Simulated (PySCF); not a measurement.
## Relativistic effects on the NMR shieldings of `C[O](C)->[In]([Cl])([Cl])[Cl]`, C₂H₆Cl₃InO

Geometry:
```json
{"atom": "In1", "x (Å)": "0.392", "y (Å)": "-0.323", "z (Å)": "-1.922"}
{"atom": "O2", "x (Å)": "0.139", "y (Å)": "-0.270", "z (Å)": "0.326"}
{"atom": "C3", "x (Å)": "-1.167", "y (Å)": "-0.518", "z (Å)": "0.826"}
{"atom": "C4", "x (Å)": "0.858", "y (Å)": "0.740", "z (Å)": "1.018"}
{"atom": "H5", "x (Å)": "-1.583", "y (Å)": "-1.346", "z (Å)": "0.238"}
{"atom": "H6", "x (Å)": "-1.801", "y (Å)": "0.377", "z (Å)": "0.713"}
{"atom": "H7", "x (Å)": "-1.106", "y (Å)": "-0.808", "z (Å)": "1.886"}
{"atom": "H8", "x (Å)": "0.346", "y (Å)": "1.712", "z (Å)": "0.927"}
{"atom": "H9", "x (Å)": "0.956", "y (Å)": "0.461", "z (Å)": "2.079"}
{"atom": "H10", "x (Å)": "1.853", "y (Å)": "0.797", "z (Å)": "0.558"}
{"atom": "Cl11", "x (Å)": "2.728", "y (Å)": "-0.221", "z (Å)": "-2.029"}
{"atom": "Cl12", "x (Å)": "-0.806", "y (Å)": "1.656", "z (Å)": "-2.290"}
{"atom": "Cl13", "x (Å)": "-0.779", "y (Å)": "-2.311", "z (Å)": "-2.308"}
```

Calculated values (PySCF integrals, density fitting): GIAO shieldings, PBE0/pcSseg-1 (x2c-TZVPall-2c with s functions decontracted on In, pcSseg-1 with s functions decontracted on Cl), no solvent, Gaussian nuclear model, PBE0-D3(BJ)/def2-SVP geometry.

Equivalent atoms are averaged.

Isotropic shieldings, scalar-relativistic X2C:
```csv
atoms,σ (ppm)
In1,3105
Cl11/Cl12/Cl13,972.4
O2,317.6
C3/C4,123.4
H5/H6/H7/H8/H9/H10,27.61
```

Q: What does spin–orbit coupling add to each value?

A: 
| atoms | place against the nearest atom past Zn | spin change | σ, full (ppm) |
| --- | --- | --- | --- |
| In1 | itself | +892 | 3997 |
| Cl11/Cl12/Cl13 | bonded | +33.6 | 1006.0 |
| O2 | bonded | +2.3 | 319.9 |
| C3/C4 | 2 bonds away | +0.6 | 124.0 |
| H5/H6/H7/H8/H9/H10 | 3 bonds away | +0.01 | 27.62 |

Spin change: spin–orbit X2C less spin-free X2C; at a heavy nucleus it also holds the spin-dependent field terms, which shield all compounds of the element alike (a few ppm at F already). Among H and C the largest spin change is at C3/C4 (2 bonds away): shielded by 0.6 ppm, so its chemical shift falls against a spin-free estimate.

Q: How much does spin–orbit coupling lower the total energy, and what happens to the HOMO–LUMO gap?

A: With screened-nuclear spin–orbit coupling the energy falls by 19.7 eV, nearly all of it in the cores of the heavy atoms; the gap goes from 6.77 to 6.76 eV.

Timing: of two timed runs behind this (inputs of 13 atoms), the shorter took 60 s of wall time and the longer 2.7 min, on one thread of AMD EPYC 9R45. The hosts were shared with other jobs, which can slow a run.
